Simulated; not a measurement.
`C[Se]BCl` + SiH₄ → `C[Se]B[SiH3]` + HCl  (formal exchange of groups at a B–Cl bond)

Computed with an electronic-structure code on PBE0-D4/def2-TZVP structures; ΔE is electronic, products minus reactants. CCSD(T)/CBS adds triple-zeta CCSD(T) − MP2 to the extrapolated MP2 energy (def2 sets, frozen cores). This one scheme is used for every species. Functionals use def2-TZVPP. B3LYP here is the variant with VWN-RPA as its local correlation; programs differ in this. HSE06 is defined as in plane-wave codes. For Se outer-core shells are correlated without core-valence functions, which leaves a few kJ/mol of doubt a bond. Scalar relativity is left out up to krypton. One conformer a species, not always the lowest.

`C[Se]BCl`:

Z-matrix (Å, degrees):
```
C
Se 1 1.951
H 1 1.088 2 108.7
H 1 1.088 2 109.0 3 120.2
H 1 1.088 2 108.7 3 -119.7
B 2 1.903 1 99.9 3 -120.1
Cl 6 1.746 2 119.7 1 -180.0
H 6 1.191 2 120.9 1 -0.0
```

SiH₄:

Z-matrix (Å, degrees):
```
Si
H 1 1.485
H 1 1.485 2 109.5
H 1 1.485 2 109.5 3 -120.0
H 1 1.485 2 109.5 3 120.0
```

`C[Se]B[SiH3]`:

Z-matrix (Å, degrees):
```
C
Se 1 1.952
H 1 1.089 2 108.7
H 1 1.089 2 108.7 3 -119.4
H 1 1.087 2 108.7 3 120.3
B 2 1.882 1 103.7 3 -119.4
Si 6 2.005 2 118.4 1 180.0
H 6 1.195 2 118.5 1 -0.1
H 7 1.489 6 112.8 2 -0.1
H 7 1.491 6 110.2 2 -121.0
H 7 1.491 6 110.2 2 120.7
```

HCl:

Z-matrix (Å, degrees):
```
Cl
H 1 1.279
```

```
     level  ΔE (kJ/mol)
    PBE-D4         82.4
   BLYP-D4         89.0
 r2SCAN-D4         89.5
    B97M-V         87.8
  B3LYP-D4         90.3
r2SCANh-D4         89.9
  BHLYP-D4         93.4
     HSE06         86.3
```

**Question.** What does CCSD(T)/CBS give? (Best estimate.)

**Answer.** Computed: +86.5 kJ/mol. The listed levels differ from it by -4.1, 2.5, 3.0, 1.3, 3.8, 3.4, 6.9, -0.2 kJ/mol.

Largest T1 diagnostic among the species: 0.014.

In def2-TZVPP, CCSD(T) changes the Hartree–Fock value by −15.3 kJ/mol (the triples alone add −0.9 kJ/mol) and MP2 changes it by −6.5 kJ/mol. Leaving LDA and LC-ωPBE aside and taking each functional with its dispersion term where it has one, the values, not all of them listed here, spread over 11.7 kJ/mol, from PBE-D4 to B2PLYP. From BLYP to BHLYP (50 % exact exchange), in def2-TZVPP and without D4, ΔE moves by +4.6 kJ/mol.

CCSD(T)/CBS has its own doubt, a few kJ/mol and more with outer-core shells, so smaller differences from it don't rank the levels.

Wall-clock times of runs on species here (2 to 11 atoms): BLYP-D4/def2-TZVPP single point (4 runs), 0.2 to 2.5 s each on 2 to 4 threads; PBE0-D4/def2-TZVPP single point (4 runs), 0.2 to 3.5 s each on 2 to 4 threads; B3LYP-D4/def2-TZVPP single point (4 runs), 0.25 to 5.5 s each on 2 to 4 threads; LC-wPBE/def2-TZVPP single point (2 runs), 2 to 3.1 s each on 4 threads; CCSD(T)/def2-TZVPP single point (4 runs), 0.25 s to 2.9 min each on 2 to 4 threads; PBE0-D4/def2-TZVP vibrational analysis (4 runs), 1.5 s to 3.3 min each on 2 to 4 threads. They ran on AMD EPYC 7R43 or Arm Neoverse V1 (where recorded). Some hosts were shared, and the program was a development build.
